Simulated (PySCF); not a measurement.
Ga(H)2(Me)(OH2) (CH7GaO), SMILES O.[CH3][GaH2] (of its parts, which are bonded in the computed structure), neutral, multiplicity 1. Atoms are numbered in the order given.

```xyz
10

Ga     0.4567     0.1236     0.0000
H      1.1957    -0.2500     1.3530
H      1.1957    -0.2500    -1.3530
C     -0.9263     1.5311     0.0000
H     -1.5680     1.4714    -0.8937
H     -1.5680     1.4714     0.8937
H     -0.4536     2.5281     0.0000
O     -0.7853    -1.6913     0.0000
H     -0.5591    -2.2293    -0.7711
H     -0.5591    -2.2293     0.7711
```
Charge 0, spin multiplicity 1.

The structure is a stationary point at ωB97X-D3(BJ)/def2-SVP. The structure was generated by enumeration; whether it is a known compound was not checked.

Two levels are set side by side: PBE/pcSseg-1 (PySCF) and HF/pcSseg-1 (PySCF). GIAO shifts against H2O (¹⁷O), TMS (¹H), TMS (¹³C) at the same level; non-relativistic, no solvent, atoms listed together averaged. Differences are taken from unrounded values.

| quantity | HF |
|---|---|
| δ(¹H) of H2, H3 (ppm) | 4.58 |
| δ(¹³C) of C4 (ppm) | -7.1 |
| δ(¹⁷O) of O8 (ppm) | 8.7 |
| δ(¹H) of H9, H10 (ppm) | 3.21 |

Task: What does PBE give, and how far is it from HF? (An estimate is asked for; the answer gives what the named calculation found.)

Result: 
| quantity | PBE | PBE minus HF |
|---|---|---|
| δ(¹H) of H2, H3 (ppm) | 5.55 | 0.97 |
| δ(¹³C) of C4 (ppm) | -2.3 | 4.8 |
| δ(¹⁷O) of O8 (ppm) | 15.1 | 6.4 |
| δ(¹H) of H9, H10 (ppm) | 2.13 | -1.07 |

Rough cost on one machine, each run with all the roots and properties that it gave: HF against PBE within a factor of 2.
